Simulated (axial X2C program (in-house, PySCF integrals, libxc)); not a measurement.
# FrS: from Re and ωe to a spectrum

A bond curve at the CCSD(T) level, 2c, was computed with an axial X2C code built on PySCF integrals (basis Fr dyall-cv3z [16s18p12d6f1g], S dyall-av3z [9s8p3d2f] (cores contracted in-house)) for the state Ω = 3/2 (⟨Sz⟩ = 0.50, ⟨Lz⟩ = 1.00 at HF). Its fit gives Re = 3.1525 Å, ωe = 185.1 cm⁻¹, ωexe = 0.572 cm⁻¹ and αe = 2.663e-04 cm⁻¹; the masses are 223.0197 and 31.9721 u. Two-component means X2C with spin–orbit coupling and atomic mean-field Coulomb and Gaunt terms.

Correlated methods: 15 electrons correlated (number of frozen shells: Fr 5 s, 4 p, 3 d, 1 f; S 2 s, 1 p), 295 virtual spin orbitals or spinors in MP2, 90 natural virtuals in coupled cluster.

**Question.** Find the reduced mass, Be and the force constant.

**Answer.** From the CCSD(T) values: μ = 27.9633 u. Be = 16.8576/(μ Re²) = 0.06066 cm⁻¹. k = 5.8918×10⁻⁷ μ ωe² = 0.564 mdyn/Å.

**Question.** Where do the fundamental and the first overtone lie?

**Answer.** ν(1←0) = ωe − 2ωexe = 184.0 cm⁻¹; ν(2←0) = 2ωe − 6ωexe = 366.8 cm⁻¹.

**Question.** Estimate the centrifugal constant by the Kratzer relation.

**Answer.** D = 4Be³/ωe² = 2.61e-08 cm⁻¹.

**Question.** Estimate De from a Morse curve and compare with the computed well depth of 2.475 eV to Fr + S.

**Answer.** De(Morse) = ωe²/(4ωexe) = 1.857 eV against 2.475 eV computed, a ratio of 0.75. The extrapolation falls short: long-range attraction (ionic or ion–induced dipole) or a change of character along the curve can cause this.

**Question.** A Morse curve ties αe to the other constants (Pekeris). How well does that hold?

**Answer.** αe(Morse) = 6Be²/ωe × (√(ωexe/Be) − 1) = 2.470e-04 cm⁻¹; the CCSD(T) curve gives 2.663e-04 cm⁻¹, a ratio of 0.93.

Occupations by symmetry block were frozen at the best pattern of an incomplete PBE0 search. De is counted from the lowest determinant-based energies of the atoms at the same level, without counterpoise correction. CCSD and (T) use frozen natural virtuals with an MP2 correction for the truncation; (T) itself is uncorrected, so its De runs slightly low. PBE0 can misorder states that lie within some tenths of an eV, so this need not be the ground state of the molecule. The nearest other 2c determinant of the search, Ω = 1/2, lies 0.05 eV up at the distance of the search.

The run behind this (2 atoms in its input) needed 66 s (wall time) on one thread of Arm Neoverse V1. The host was shared with other jobs, which can slow a run.
